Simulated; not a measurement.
A barrier at the coupled-cluster level

Start structure (SiH3ClO2, singlet), relaxed at PBE0-D4/def2-TZVP:

Si1  (-0.149, 0.184, 0.301)
O2  (1.398, -0.117, -0.118)
O3  (-0.928, 0.855, -0.952)
H4  (-0.871, 0.428, -1.809)
H5  (-0.286, 1.121, 1.424)
Cl6  (-0.999, -1.605, 0.866)
H7  (1.836, -0.867, 0.286)
(Å)

The step: SiH₃ClO₂ ([OH][SiH]([OH])[Cl]) → SiHClO ([O][SiH][Cl]) + H₂O (still joined by a long Si–O bond); bonds formed: O2–H4; bonds broken: O3–H4; bonds weakened to dative contacts: Si1–O2. Computed with an electronic-structure code (basis: def2-TZVPP and def2-QZVPP); correlated methods freeze the cores. Extrapolation: Hartree–Fock as exp(−7.88 √X), correlation as X^−2.97. Energies below are by CCSD(T) at an estimated basis limit (MP2 extrapolated from triple and quadruple zeta, plus CCSD(T) − MP2 in triple zeta).

Question: What are the electronic barrier and the energy of the step, from the start structure to the end structure? (To be estimated.)

Answer: Computed: Barrier 2.331 eV; step energy 2.167 eV (uphill); reverse barrier, their difference, 0.164 eV. Barrier and step energy count from the start structure, the reverse barrier from the end structure.

The saddle point: One imaginary mode of 711i cm⁻¹.
```csv
pair,start (Å),saddle (Å),end (Å)
O2–H4,2.88,1.08,0.98
Si1–O2,1.63,1.85,1.93
O3–H4,0.96,1.55,2.31
```

Zero-point energy (harmonic, PBE0-D4): ZPE is 1.066 eV at the start and 1.002 eV at the saddle, so the barrier goes from 2.331 to 2.268 eV.

First-order rate constant out of the start structure at 498 K by transition-state theory, with harmonic vibrational free energies alone and no tunnelling: ΔA‡ = 2.326 eV, so k = (kB T/h) exp(−ΔA‡/kB T) ≈ 10^-11 s⁻¹ (an order of magnitude at best: rotation, the number of equivalent paths and anharmonicity are left out).

The T1 diagnostic stays at or below 0.015.

Labels in which every atom is bracketed show which atoms are joined, not bond orders.

For scale, one of the runs: CCSD(T)/def2-TZVPP, 188 basis functions, launched by `dft run in.yaml --threads 2 --pin off --events-out ev --progress --plain --max-ram 4352MiB`. Time: 64 s of wall clock on 2 CPU threads of an Arm Neoverse V2; the host was shared. Peak host memory: 1.9 GiB.
